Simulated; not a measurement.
`CCB(Cl)Cl` and `ClB(Cl)Br` differ in one atom or group.

PBE0-D4/def2-TZVP geometries, multiplicity 1. Each molecule was computed in one conformer, which needn't be the lowest.

Scalar relativity is left out up to krypton. Spin–orbit coupling is left out; it splits and shifts lone-pair levels of the heavy atoms by tenths of an eV.

| property | `CCB(Cl)Cl` |
| --- | --- |
| HOMO energy (ωB97M-V/def2-TZVPP) / eV | -11.14 |
| HOMO–LUMO gap (B3LYP/def2-TZVPP) / eV | 7.26 |
| size of the dipole moment (ωB97M-V/def2-TZVPP) / D | 1.45 |
| HOMO–LUMO gap (ωB97M-V/def2-TZVPP) / eV | 12.06 |
| LUMO energy (ωB97M-V/def2-TZVPP) / eV | 0.93 |
| HOMO energy (PBE/def2-TZVPP) / eV | -7.47 |

**Question.** Give the same properties after the change, and the shifts. (An estimate is asked.)

**Answer.** Computed: 
```csv
property,`ClB(Cl)Br`,shift
HOMO energy (ωB97M-V/def2-TZVPP) / eV,-10.87,0.27
HOMO–LUMO gap (B3LYP/def2-TZVPP) / eV,6.38,-0.88
size of the dipole moment (ωB97M-V/def2-TZVPP) / D,0.09,-1.36
HOMO–LUMO gap (ωB97M-V/def2-TZVPP) / eV,11.15,-0.91
LUMO energy (ωB97M-V/def2-TZVPP) / eV,0.28,-0.65
HOMO energy (PBE/def2-TZVPP) / eV,-7.31,0.16
```

With PBE0 the HOMO rises by 0.21 eV and the LUMO falls by 0.66 eV, so the gap narrows by about 0.87 eV. PBE moves the HOMO by 0.16 eV and ωB97M-V by 0.27 eV. The zero-point energy changes by -170.0 kJ/mol with -18 modes. Dipoles are sizes alone; their direction can turn.

B3LYP here is the variant with VWN-RPA as its local correlation; programs differ in this.

Positive LUMOs are unbound, so they and the gaps depend on the basis.

Wall times of runs on species here (4 to 10 atoms): PBE0-D4/def2-TZVPP single point (2 runs), 3.2 s each; B97M-V/def2-TZVPP single point (2 runs), 8.5 to 10 s each; wB97M-V/def2-TZVPP single point (2 runs), 9.5 to 12 s each; PBE0-D4/def2-TZVP relaxation (2 runs), 20 to 32 s each; PBE0-D4/def2-TZVP vibrational analysis (2 runs), 44 s to 2.4 min each. They ran on 2 to 4 threads of AMD EPYC 7R13 or Arm Neoverse V1 (where recorded). Some hosts were shared, so the times are rough. The program was a development build.
